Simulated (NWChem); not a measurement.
C₂HCl₂ cation

```xyz
5

Cl     0.2599    -2.0800     0.0000
C     -0.2427    -0.6026     0.0000
C     -0.6789     0.6214     0.0000
Cl     0.3247     1.9804     0.0000
H     -1.7783     0.7561     0.0000
```
Atoms are numbered in this order, from 1.

Computed with NWChem. Structure relaxed at the PBE0/def2-SVP level. Level: PBE0/def2-SVP with COSMO at NWChem's default radii, gas-phase geometry; rows give the dielectric constant. Reactions with the solvent are ignored.

```json
[
 {"dielectric constant": "2.4", "electrostatic solvation energy (kcal/mol)": "-36.3"},
 {"dielectric constant": "7.6", "electrostatic solvation energy (kcal/mol)": "-54.3"},
 {"dielectric constant": "20.7", "electrostatic solvation energy (kcal/mol)": "-59.6"},
 {"dielectric constant": "25.0", "electrostatic solvation energy (kcal/mol)": "[?]"},
 {"dielectric constant": "37.5", "electrostatic solvation energy (kcal/mol)": "-60.9"}
]
```

Problem. Some entries are withheld; supply them.

Solution. 
- 25.0, electrostatic solvation energy (kcal/mol): -60.1
